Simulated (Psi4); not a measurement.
The Psi4 input for the 2-chlorovinyl radical, with the C–H bond at the radical carbon stretched to 2.2 times its length:
```
memory 2 GB

molecule {
0 2
  C    -0.15812136    0.84949158    0.00022359
  C     0.97259348    1.42818972    0.01535444
  Cl   -0.33990486   -0.95740851   -0.00651845
  H    -1.13412407    1.30084788   -0.01044600
  H     3.28937045    1.16599225    0.04271602
}

set basis pcseg-1
set reference uhf
set stability_analysis check
set scf_type pk

energy('scf')
print_variables()
```

### Question
Give the nuclear repulsion energy that Psi4 1.11 prints for this geometry.

### Answer
77.2942 Eh

### Question
Estimate the dipole moment that HF/pcseg-1 returns for this input.

### Answer
1.61 D

### Question
Give the <S^2> at the level HF/pcseg-1.

### Answer
1.086

The dipole moment and <S^2> belong to the state on which the SCF converged, which isn't shown to be the lowest.
